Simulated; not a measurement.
Consider the isomerisation: `F[SiH](F)C[SiH3]` → `F[SiH2]C(F)[SiH3]`.

Gas-phase electronic energies from the program, PBE0-D4/def2-TZVP geometries. CBS: MP2 limit from def2 TZ/QZ plus the TZ coupled-cluster correction, frozen cores. One conformer a species, not always the lowest.

| level | ΔE (kJ/mol) |
| --- | --- |
| MP2/def2-TZVPP | 310.3 |
| HF/CBS(def2) | 300.8 |

Task: What does CCSD(T)/CBS give? (An estimate is asked.)

Result: The calculation gave: +299.3 kJ/mol. The listed levels differ from it by 11.0, 1.5 kJ/mol.

Largest T1 diagnostic among the species: 0.012.

From PBE to PBE0 (25 % exact exchange), in def2-TZVPP and without D4, ΔE moves by +11.8 kJ/mol.

CCSD(T)/CBS has its own doubt, a few kJ/mol and more with outer-core shells, so smaller differences from it don't rank the levels.

Wall-clock times of runs on species here: CCSD(T)/def2-TZVPP single point (2 runs), 3 to 3.3 min each. They ran on 4 threads of Arm Neoverse V1. Shared hosts; development build.
